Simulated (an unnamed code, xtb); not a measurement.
**C4H8O2SSi: which of two isomers lies lower**

Structure a is `CO[Si@@H]1SC[C@@H]1C=O`, a singlet and structure b is `C=CC(=O)O[SiH2]SC`, a singlet. Both are isolated molecules in the gas phase, relaxed with PBE-D3(BJ)/def2-SVP, each in the lowest conformer that the search found.

**Question.** Which of the two would you expect CCSD(T)/def2-SVP + ΔMP2/def2-TZVPP electronic energies to favour?

**Answer.** Structure b; the calculation gives E(b) − E(a) = −0.497 eV.

Level by level:

```
                             level             geometry  E(b) − E(a) (eV)  departure from the last row (eV)  job, with rough time for the two
                          GFN2-xTB             GFN2-xTB              −0.463                            +0.034                      optimisation
                         HF/STO-3G             GFN2-xTB              +0.224                            +0.721              single point, 0.54 s
                r2SCAN-D4/def2-SVP             GFN2-xTB              −0.544                            −0.047               single point, 5.4 s
               PBE-D3(BJ)/def2-SVP  PBE-D3(BJ)/def2-SVP              −0.558                            −0.061                optimisation, 70 s
                       HF/def2-SVP  PBE-D3(BJ)/def2-SVP              −0.793                            −0.296           part of the CCSD(T) run
                      MP2/def2-SVP  PBE-D3(BJ)/def2-SVP              −0.563                            −0.066           part of the CCSD(T) run
                  CCSD(T)/def2-SVP  PBE-D3(BJ)/def2-SVP              −0.658                            −0.162                      single point
CCSD(T)/def2-SVP + ΔMP2/def2-TZVPP  PBE-D3(BJ)/def2-SVP              −0.497                                               single point, 2.3 min
```

As drawn, b has 1 C=C, 1 Si–H in place of 1 C–C, 1 C–Si, 1 C–H. Structure a has a 4-membered ring, b no ring.

HF/STO-3G puts the two in the other order. The largest departure from CCSD(T)/def2-SVP + ΔMP2/def2-TZVPP is that of HF/STO-3G, 0.721 eV. The last row adds to CCSD(T) the change of the MP2 difference between the two basis sets, here +0.162 eV, a large step that makes the value less sure.

With thermal terms from frequencies at re-optimised GFN2-xTB minima (ideal gas, soft modes damped towards free rotors, one conformer each, 298.15 K, 1 atm): the zero-point term adds −0.107 eV; ΔH is −0.584 and ΔG −0.623 eV.

The correlated steps freeze 16 core orbitals. Mirror images aren't counted in ΔG. Run with the unnamed code, xtb 6.7.1; the last row on 4 threads of Arm Neoverse V1 on a shared host.

Wall times with 16 atoms in the input: unnamed code (10 runs), 0.26 to 56 s each. They ran on 4 threads of Arm Neoverse V1. Each time covers all that its run computed. The machines were shared, and the unnamed code was a development build.
